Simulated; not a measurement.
All-electron atom: Pa20+ in [Xe] 4f14 5d3.

Calculated with a radial shooting solver on a logarithmic mesh with Libxc functionals: scalar-relativistic Kohn-Sham, LDA (Slater exchange, VWN5 correlation), spin-polarised, spherical densities, finite nucleus; open shells are filled with parallel spins first (spin-orbit coupling, left out, can overturn this in heavy ions); Fermi nuclear charge, rms radius 5.6995 fm.

Energy parts (eV):
part                       energy
total                  -735724.29
kinetic                 860666.82
electron-nucleus      -1827707.63
Hartree                 243077.87
exchange-correlation    -11761.35

Orbitals (lengths in bohr, moments of r in powers of bohr; <r^-3> diverges for s and p1/2; r(max) is where P^2 peaks; r(90%) holds 90 % of the orbital's charge):
\begin{tabular}{lrrrrrr}
orbital & occ. & eigenvalue (eV) & r(max) & r(90%) & <r^-3> & <r^4> \\ \hline
1s up & 1 & -113245.7 & 0.008298 & 0.0257 & - & 2.082e-07 \\
1s down & 1 & -113245.7 & 0.008298 & 0.0257 & - & 2.082e-07 \\
2s up & 1 & -21447.19 & 0.04916 & 0.0910 & - & 0.00002864 \\
2s down & 1 & -21446.43 & 0.04916 & 0.0910 & - & 0.00002864 \\
2p up & 3 & -17977.47 & 0.04185 & 0.0885 & 45320 & 0.00002574 \\
2p down & 3 & -17976.81 & 0.04185 & 0.0885 & 45320 & 0.00002574 \\
3s up & 1 & -5715.517 & 0.1390 & 0.221 & - & 0.001010 \\
3s down & 1 & -5715.094 & 0.1390 & 0.221 & - & 0.001010 \\
3p up & 3 & -4748.802 & 0.1414 & 0.231 & 10950 & 0.001192 \\
3p down & 3 & -4748.357 & 0.1414 & 0.231 & 10950 & 0.001192 \\
3d up & 5 & -3892.701 & 0.1154 & 0.217 & 1231 & 0.0009175 \\
3d down & 5 & -3892.093 & 0.1155 & 0.217 & 1231 & 0.0009175 \\
4s up & 1 & -1758.327 & 0.3093 & 0.465 & - & 0.02036 \\
4s down & 1 & -1757.568 & 0.3093 & 0.465 & - & 0.02035 \\
4p up & 3 & -1440.928 & 0.3298 & 0.504 & 2887 & 0.02794 \\
4p down & 3 & -1440.154 & 0.3298 & 0.504 & 2887 & 0.02789 \\
4d up & 5 & -1116.115 & 0.3326 & 0.535 & 296.1 & 0.03476 \\
4d down & 5 & -1115.209 & 0.3326 & 0.535 & 296.3 & 0.03463 \\
4f up & 7 & -770.2723 & 0.2885 & 0.552 & 66.38 & 0.03885 \\
4f down & 7 & -769.3039 & 0.2884 & 0.551 & 66.49 & 0.03852 \\
5s up & 1 & -694.0312 & 0.6351 & 0.921 & - & 0.3178 \\
5s down & 1 & -690.4388 & 0.6339 & 0.920 & - & 0.3158 \\
5p up & 3 & -588.7084 & 0.6968 & 1.02 & 778.1 & 0.4672 \\
5p down & 3 & -584.6822 & 0.6955 & 1.01 & 782.8 & 0.4657 \\
5d up & 3 & -472.7453 & 0.7658 & 1.14 & 74.30 & 0.7211 \\
5d down & 0 & -468.5249 & 0.7645 & 1.14 & 74.53 & 0.7227 \\
\end{tabular}

The highest occupied level is 5d up at -472.75 eV. For comparison, the ionisation energy in NIST's Atomic Spectra Database is 488 eV (theoretical). In exact Kohn-Sham theory the highest level is minus the ionisation energy, but local and semilocal functionals leave it too shallow, through self-interaction and a potential that decays too fast; potentials with the right tail come closer. The spin density at the nucleus is -60.51 e/bohr^3 (1s -2.85, 2s -11.44, 3s -0.44, 4s 5.22, 5s -51.00).

Run time: the run behind this took 0.24 s of wall time on one thread (processor not recorded).
